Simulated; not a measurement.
Reactions of CH3FSSi, SMILES `F[SiH]1CS1`.

Calculated with an electronic-structure code (gas phase, PBE0-D4/def2-TZVP geometries, no zero-point term in ΔE). CBS: MP2 limit from def2 TZ/QZ plus the TZ coupled-cluster correction, frozen cores. This one scheme is used for every species. DFT in def2-TZVPP. Elements past krypton have def2 core potentials. For Ge, Se, Y outer-core shells are correlated without core-valence functions, which leaves a few kJ/mol of doubt a bond. Scalar relativity is left out up to krypton. Each species was taken in one conformer, which may not be the lowest.

```
                                                             reaction  CCSD(T)/CBS(def2) (kJ/mol)
                   `F[SiH]1CS1` + `C=[Se]` → `C1[SiH2]S1` + `FC=[Se]`                           ?
           `F[SiH]1CS1` + `NB[S][GeH3]` → `F[Si]1([GeH3])CS1` + `NBS`                          23
`F[SiH]1CS1` + `[OH][Y]([F])[Cl]` → `Cl[SiH]1CS1` + `[OH][Y]([F])[F]`                           ?
          `F[SiH]1CS1` + `CB(Cl)[SeH]` → `C[SiH]1CS1` + `FB(Cl)[SeH]`                          13
        `F[SiH]1CS1` + `C=C[SiH](C)S` → `C[Si]1(F)CS1` + `C=C[SiH2]S`                          -7
    `F[SiH]1CS1` + `N#C[CH2][AlH2]` → `N#C[SiH]1CS1` + `F[CH2][AlH2]`                         219
            `F[SiH]1CS1` + `C=C=C[SeH]` → `[SeH][SiH]1CS1` + `C=C=CF`                         120
                              `F[SiH]1CS1` + NH₃ → `N[SiH]1CS1` + H–F                          70
```

**Question.** Fill in the missing values. (An estimate is asked.)

**Answer.** The calculation gave: `F[SiH]1CS1` + `C=[Se]` → `C1[SiH2]S1` + `FC=[Se]`: +190.7 kJ/mol; `F[SiH]1CS1` + `[OH][Y]([F])[Cl]` → `Cl[SiH]1CS1` + `[OH][Y]([F])[F]`: +43.1 kJ/mol.

Largest T1 diagnostic: 0.016, for `FC=[Se]`.

Wall times of runs on species here (2 to 13 atoms): PBE0-D4/def2-TZVPP single point (25 runs), 0.15 to 7 s each; PBE0-D4/def2-TZVP vibrational analysis (22 runs), 1.2 s to 6.3 min each. They ran on 2 to 4 threads of various AMD EPYC, Arm Neoverse and Intel Xeon processors (where recorded). Some hosts were shared with other jobs. The program was a development build.
